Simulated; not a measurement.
Results at the PBE0-D4/def2-TZVP geometry: LUMO energy (ωB97M-V/def2-TZVPP) -0.06 eV; HOMO energy (PBE/def2-TZVPP) -5.09 eV; LUMO energy (B3LYP/def2-TZVPP) -1.90 eV.

Q: Which molecule gave them?
A. `C1[SiH2][O][AlH][Te]1`
B. `[TeH]C1[O][AlH][SiH2]1`
C. `OP[SiH2][SeH]`
D. `[OH][GeH]([F])[S][SiH3]`

A: B. The others give `OP[SiH2][SeH]`: 1.08, -5.76, -0.99; `[OH][GeH]([F])[S][SiH3]`: 1.48, -6.67, -0.67; `C1[SiH2][O][AlH][Te]1`: 0.53, -5.51, -1.26.

B3LYP here is the variant with VWN-RPA as its local correlation; programs differ in this.

Wall-clock time of a run on species here: PBE0-D4/def2-TZVP vibrational analysis, 2.2 min. It ran on 4 threads of Arm Neoverse V1. Shared host; development build.
